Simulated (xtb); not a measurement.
xtb input:

```bash
xtb mol.xyz --gfn 2 --ohess tight --chrg -1 --uhf 1
```
mol.xyz:
```
6

P     -1.07569836    -0.30932870     0.51171627
P      1.05153784     0.19344035     0.53944796
H     -1.47439235     0.97034752     0.35197887
H     -1.14798444    -0.59026332    -0.86624101
H      1.43336888    -1.09446967     0.15710158
H      1.19700550     0.72376899    -0.73060089
```

**Question.** Which total energy does the run end on?

**Answer.** -7.22672 Eh (GFN2-xTB).
